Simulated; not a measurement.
Input:

Input:
```yaml
crystal:
  periodic: [false, false, false]
  atoms:
    - {symbol: Ga, position_ang: [-0.00000000, -0.00000000, -1.36955424]}
    - {symbol: Ga, position_ang: [0.00000000, 0.00000000, 1.36955424]}
basis:
  gaussian:
    orbitals: aug-cc-pVDZ
magnetization: {spin_polarized: true, initial_magnetization: 2}
correlation: {method: ccsd_t, electrons: outside_noble_gas}
output: {forces: true}
```

Question: Which total energy does the run end on?

Answer: -3846.51782 Eh (CCSD(T)/aug-cc-pVDZ). The basis has 72 functions.
